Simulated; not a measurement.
Species: Po III. Configuration: [Hg] 6p1 7f1 (not the ground configuration). Calculated with a radial shooting solver on a logarithmic mesh with Libxc functionals: scalar-relativistic Kohn-Sham, r2SCAN, spin-polarised, spherical densities, finite nucleus; open shells are filled with parallel spins first (spin-orbit coupling, left out, can overturn this in heavy ions); meta-GGA in the generalised Kohn-Sham scheme; Fermi nuclear charge, rms radius 5.5628 fm.

Unscreened Slater integrals over Kohn-Sham orbitals (eV). They are taken over the spin-up orbitals.

F0(7f,7f): 1.8802
F2(7f,7f): 0.93701
F4(7f,7f): 0.65512
F6(7f,7f): 0.50779
F0(7f,6p): 2.8271
F2(7f,6p): 0.53132
G2(7f,6p): 0.30212
G4(7f,6p): 0.22452
F0(7f,6s): 2.9083
G3(7f,6s): 0.32148
F0(7f,5d): 3.0527
F2(7f,5d): 0.43319
F4(7f,5d): 0.23643
G1(7f,5d): 0.41270
G3(7f,5d): 0.24920
G5(7f,5d): 0.17512
F0(6p,6p): 10.391
F2(6p,6p): 5.7325
F0(6p,6s): 11.281
G1(6p,6s): 7.1638
F0(6p,5d): 12.622
F2(6p,5d): 4.2144
G1(6p,5d): 1.5550
G3(6p,5d): 1.3742
F0(6s,6s): 12.589
F0(6s,5d): 14.817
G2(6s,5d): 2.9726
F0(5d,5d): 21.061
F2(5d,5d): 11.077
F4(5d,5d): 7.4386

Derived for the open shells (J is the average intra-shell exchange parameter used in DFT+U). 6p: J = F2/5 = 1.147 eV. 7f: F4/F2 = 0.699, F6/F2 = 0.542, J = (286 F2 + 195 F4 + 250 F6)/6435 = 0.08122 eV.

Cost: the run behind this needed 0.56 s (wall time) on one thread (processor not recorded).
